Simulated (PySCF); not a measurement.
C5H12Si.
Cartesian coordinates in Å at the PBE0-D3(BJ)/def2-SVP level; atoms count from 1:
```xyz
18
C5H12Si angstrom
C     -3.516   -0.324    0.884
C     -2.567   -0.639    0.002
C     -1.451    0.258   -0.428
C     -0.066   -0.322   -0.139
C      1.074    0.583   -0.600
Si     2.798   -0.079   -0.213
H     -3.545    0.660    1.365
H     -4.302   -1.032    1.158
H     -2.578   -1.640   -0.450
H     -1.551    1.241    0.063
H     -1.531    0.446   -1.516
H      0.018   -0.517    0.945
H      0.022   -1.309   -0.627
H      1.010    0.756   -1.689
H      0.983    1.580   -0.132
H      3.014   -1.402   -0.880
H      2.967   -0.268    1.262
H      3.847    0.872   -0.693
```

The closed-shell ground state was solved at several levels (PySCF, density fitting, gas phase, non-relativistic).

```json
{"level": "KT3/pcSseg-1", "basis functions": "169", "HOMO (eV)": "-6.27", "LUMO (eV)": "-0.65", "gap (eV)": "5.62", "dipole (D)": "0.60"}
{"level": "CAM-B3LYP/def2-SVPD", "basis functions": "220", "HOMO (eV)": "-8.76", "LUMO (eV)": "1.18", "gap (eV)": "9.94", "dipole (D)": "0.61"}
```

Task: Estimate the row for PBE0/pcSseg-1, a basis of 169 functions; the other rows only guide the guess.

Result: HOMO -7.41 eV, LUMO 0.33 eV, gap 7.74 eV, dipole 0.62 D.

Task: Over all these levels, which gives the widest orbital gap and which the narrowest?

Result: CAM-B3LYP/def2-SVPD (range-separated hybrid) has the widest, 9.94 eV, and KT3/pcSseg-1 (GGA) the narrowest, 5.62 eV. Functional and basis both differ between the two, so the spread mixes both effects.

Task: How far do the dipole and the HOMO energy spread over the levels?

Result: The dipole runs from 0.60 to 0.62 D (mean 0.61 D) and the HOMO from -8.76 to -6.27 eV.

One conformer stands for the species.

Wall-clock times with 18 atoms in the input: PBE0/pcSseg-1 NMR shielding, 22 s; KT3/pcSseg-1 NMR shielding, 27 s; TDDFT CAM-B3LYP/def2-SVPD, 89 s. They ran on one thread of Intel Xeon Platinum 8488C. This isn't a like-for-like benchmark. The hosts were shared with other jobs, which can slow a run.
